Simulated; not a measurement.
Reactions of C₄H₈O₂Si, SMILES `C=C[Si](O)(O)C=C`.

Isolated molecules relaxed with PBE0-D4/def2-TZVP; ΔE leaves out vibrations. CCSD(T)/CBS adds triple-zeta CCSD(T) − MP2 to the extrapolated MP2 energy (def2 sets, frozen cores). This one scheme is used for every species. Each species was taken in one conformer, which may not be the lowest.

**Question.** Order these by ΔE at CCSD(T)/CBS, lowest first. (An estimate is asked.)
A. `C=C[Si](O)(O)C=C` + `O[SiH3]` → `C=C[Si](O)(O)O[SiH3]` + `C=C`
B. `C=C[Si](O)(O)C=C` + H–F → `C=C[Si](O)(O)F` + `C=C`
C. `C=C[Si](O)(O)C=C` → `C=CC=C` + `O[Si]O`
D. `C=C[Si](O)(O)C=C` + `CCN` → `C=CNCC` + `C=C[SiH](O)O`
E. `C=C[Si](O)(O)C=C` + NH₃ → `C=C[Si](N)(O)O` + `C=C`
F. `C=C[Si](O)(O)C=C` + `N=O` → `C=CN=O` + `C=C[SiH](O)O`
G. `C=C[Si](O)(O)C=C` + H₂O → `C=C[Si](O)(O)O` + `C=C`
H. `C=C[Si](O)(O)C=C` + H₂ → `C=C[SiH](O)O` + `C=C`

**Answer.** B (-36.6 kcal/mol), A (-31.0 kcal/mol), G (-25.9 kcal/mol), E (-14.5 kcal/mol), H (-2.7 kcal/mol), F (+2.5 kcal/mol), D (+9.6 kcal/mol), C (+36.5 kcal/mol).

Largest T1 diagnostic: 0.015, for `C=CN=O`.

Wall times of runs on species here: PBE0-D4/def2-TZVP vibrational analysis (14 runs), 0.15 s to 3.7 min each. They ran on 2 to 4 threads of various AMD EPYC, Arm Neoverse and Intel Xeon processors (where recorded). Some shared hosts; development build.
